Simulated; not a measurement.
Charge is removed step by step from the 7s down level of neutral copernicium, starting from [Rn] 5f14 6d10 7s(up 1, down 1). Method: scalar-relativistic Kohn-Sham, r2SCAN, spin-polarised, spherical densities, finite nucleus; meta-GGA in the generalised Kohn-Sham scheme; Fermi nuclear charge, rms radius 6.07 fm (estimated from 0.836 A^(1/3) + 0.57 fm); computed with a radial shooting solver on a logarithmic mesh with Libxc functionals.

removed (e),E - E(0) (eV),eigenvalue (eV),E minus straight line (eV)
0,0.000,-9.613,0.000
0.1,0.997,-10.346,-0.336
0.2,2.068,-11.084,-0.598
0.3,3.212,-11.825,-0.786
0.4,4.431,-12.571,-0.900
0.5,5.724,-13.321,-0.940
0.6,7.093,-14.075,-0.904
0.7,8.537,-14.834,-0.793
0.8,10.057,-15.598,-0.605
0.9,11.654,-16.365,-0.341
1,13.328,-17.136,0.000

Removing the whole electron costs 13.328 eV by Delta-SCF, against 9.613 eV from minus the eigenvalue at the starting occupation. Slater's transition state (half an electron removed) gives 13.321 eV. Integrating minus the eigenvalue over the occupation (Janak's theorem) gives 13.339 eV. In this scalar-relativistic scheme the density is built from large components alone, so the theorem holds only approximately. The mean slope of the eigenvalue, de/dn, is 7.52 eV per electron.

Timing: 11 timed runs behind this needed 0.34 to 0.36 s of wall time each (median 0.36 s), on one thread (processor not recorded).
